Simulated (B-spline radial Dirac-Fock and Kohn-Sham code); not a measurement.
X-ray scattering factor of Np²⁰⁺

System: neptunium as Np²⁰⁺, configuration 1s2 2s2 2p6 3s2 3p6 3d10 4s2 4p6 4d10 4f14 5s2 5p6 5d5.

The computed values come from a radial atomic solver: configuration-average Dirac-Fock orbitals. f₀ is the Fourier transform of the spherical electron density, S the Waller-Hartree incoherent function, and s = sin θ/λ. The electron scattering factor follows from the Mott-Bethe formula f_e = 0.023934 Å⁻¹·(Z − f₀)/s².

| s (Å⁻¹) | f₀ | S | f_e (Å) |
| --- | --- | --- | --- |
| 0 | 73.000 | 0.000 | – |
| 0.05 | 72.774 | 0.190 | 193.635 |
| 0.1 | 72.105 | 0.745 | 50.010 |
| 0.15 | 71.018 | 1.626 | 23.383 |
| 0.2 | 69.553 | 2.775 | 14.029 |
| 0.25 | 67.763 | 4.123 | 9.664 |
| 0.3 | 65.706 | 5.603 | 7.258 |
| 0.35 | 63.448 | 7.157 | 5.774 |
| 0.4 | 61.052 | 8.738 | 4.779 |
| 0.45 | 58.579 | 10.317 | 4.068 |
| 0.5 | 56.086 | 11.875 | 3.534 |
| 0.6 | 51.213 | 14.900 | 2.778 |
| 0.7 | 46.697 | 17.797 | 2.262 |
| 0.8 | 42.658 | 20.554 | 1.883 |
| 0.9 | 39.109 | 23.141 | 1.592 |
| 1 | 35.996 | 25.525 | 1.364 |
| 1.1 | 33.245 | 27.696 | 1.182 |
| 1.2 | 30.782 | 29.670 | 1.034 |
| 1.4 | 26.529 | 33.159 | 0.812 |
| 1.6 | 23.017 | 36.252 | 0.654 |
| 1.8 | 20.183 | 39.091 | 0.538 |
| 2 | 17.979 | 41.732 | 0.449 |
| 2.5 | 14.517 | 47.551 | 0.301 |
| 3 | 12.439 | 52.155 | 0.214 |
| 3.5 | 10.650 | 55.581 | 0.161 |
| 4 | 8.983 | 58.147 | 0.126 |
| 5 | 6.501 | 61.809 | 0.083 |
| 6 | 5.215 | 64.356 | 0.058 |

f₀ starts at the number of electrons, 73, and has fallen to half at s ≈ 0.98 Å⁻¹. The sum of ⟨r²⟩ over the electrons is 12.30 bohr². For an ion f_e diverges as s goes to zero, because of the net charge.
